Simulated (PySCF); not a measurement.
**Ionisation energy of Rn⁶⁷⁺ by level of theory**

Rn⁶⁷⁺ [Ar] 3d1 (2D) → Rn⁶⁸⁺ [Ar] (1S), as a difference of total energies. All numbers are calculated (PySCF 2.14, scalar relativity by spin-free X2C-1e, in an even-tempered Gaussian basis (17 s from 20 bohr⁻², ratio 2.5; 13 p from 26 bohr⁻², ratio 2.5; 7 d from 26 bohr⁻², ratio 2.5; 4 f from 92 bohr⁻², ratio 2.7; 3 g from 140 bohr⁻², ratio 2.7)). Correlated levels: outer shells: [Ne] frozen; virtual orbitals above 40 to 60 times the deepest correlated orbital energy dropped. The calculations carry no spin-orbit coupling.

```tsv
method	ionisation energy (eV)
UHF	7706.1
LDA	7705.9
PBE	7708.1
PBE0	7708.0
r2SCAN	7709.2
r2SCAN0	7708.8
MP2 (outer shells)	7705.8
```

Question: Estimate what B3LYP gives.

Answer: 7708.9 eV, closest to r2SCAN0 among the rows shown.

Question: Estimate what SCS-MP2 (outer shells) gives.

Answer: 7705.8 eV, closest to MP2 (outer shells) among the rows shown.

A first-order spin-orbit estimate (lowest level to lowest level, LS coupling) adds 92.676 eV.

Breit and QED terms and the two-electron picture change are absent.

First order in ζ underestimates the shift of j = l − 1/2 levels at high Z.

For comparison: 7800 ± 40 eV (theoretical estimate listed by NIST; NIST Atomic Spectra Database, ionization energies).
